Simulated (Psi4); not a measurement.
Input for Psi4:
```
memory 2 GB

molecule mol {
0 2
  C    -0.015834    0.011528    1.498949
  C    -0.002228    0.023745    0.204928
  H    -0.022239   -0.691296    2.297869
  C     0.002694    1.291620   -0.607338
  H    -0.006628    2.164020    0.039428
  H     0.890909    1.327606   -1.236937
  H    -0.872242    1.322545   -1.255524
  C     0.010334   -1.241613   -0.642200
  H     0.006297   -2.130183   -0.017263
  H    -0.867356   -1.254725   -1.286123
  H     0.901464   -1.249647   -1.267477
}

set basis sto-3g
set reference uks

energy('svwn')
print_variables()
```

What does this run give for the dipole moment, <S^2>, nuclear repulsion energy, total energy?


The dipole moment is 0.68 D and the <S^2> comes out as 0.758. The nuclear repulsion energy is 112.5145 Eh. The total energy is -153.7217 Eh.

These values belong to the state on which the SCF converged, which isn't shown to be the lowest.
